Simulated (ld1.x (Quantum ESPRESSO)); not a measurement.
# Pseudopotential generation for lutetium (Lu): ultrasoft, PBEsol, scalar-relativistic.

lutetium, ultrasoft, made with ld1.x (Quantum ESPRESSO) 7.5 (PBEsol, scalar-relativistic). Core [Kr] 4d10, reference 4f14 5s2 5p6 5d1 6s2 6p0. Waves: 5s (bound): rcut 1.70, rcutus 1.85 bohr; 6s (bound): rcut 1.70, rcutus 1.85 bohr; 5p (bound): rcut 1.85, rcutus 2.25 bohr; 6p (bound, empty): rcut 1.85, rcutus 2.25 bohr; 5d (bound): rcut 3.00, rcutus 3.45 bohr; 5d channel at 1.75 Ry: rcut 3.00, rcutus 3.45 bohr; 4f (bound): rcut 0.70, rcutus 0.85 bohr; 4f channel at 1.35 Ry: rcut 0.70, rcutus 0.85 bohr. Local part: all-electron potential smoothed inside 2.20 bohr (lloc = -1). Core correction: Bessel-smoothed model core inside 0.75 bohr. Augmentation charge: built from norm-conserving waves at rcut, not smoothed further.

All-electron outer shells of the reference configuration (PBEsol, scalar-relativistic, ld1.x):

```
shell  level (eV)  outermost node (bohr)  outermost maximum (bohr)
   4p     -357.81                   0.25                      0.47
   4d     -191.76                   0.23                      0.48
   5s      -61.09                   0.57                      1.04
   5p      -31.68                   0.61                      1.19
   4f       -9.65                      –                      0.47
   6s       -4.67                   1.41                      3.04
   5d       -1.77                   0.68                      1.84
   6p       -1.32                   1.73                      4.26
```

Problem. Is the overlap operator S = 1 + Σ q|β⟩⟨β| positive definite (Bessel basis up to 400 Ry)?

Solution. No: its lowest eigenvalue is -0.496, in the p channel, so the generalised eigenproblem breaks down once the basis is large enough.

Its largest configuration-test error is +3538 meV (4f14 5s2 5p6 5d0 6s0 6p0), which is poor. Test run stopped at test 4 of 7 (negative rho).

A Bessel basis up to 400 Ry misses an occupied level by 2.42 Ry, so cutoffs and ghosts were not judged. Its overlap operator is not positive definite in a basis up to 400 Ry (lowest eigenvalue p -0.50), so the file is unfit for use: the generalised eigenproblem breaks down once the basis is large enough, and its test numbers describe a broken file. The potential misses its own reference levels by up to 2.1 eV, so it is not fit for use.

Time and hardware: the calculation behind this took 2.5 s (wall time) on one thread (processor not recorded).
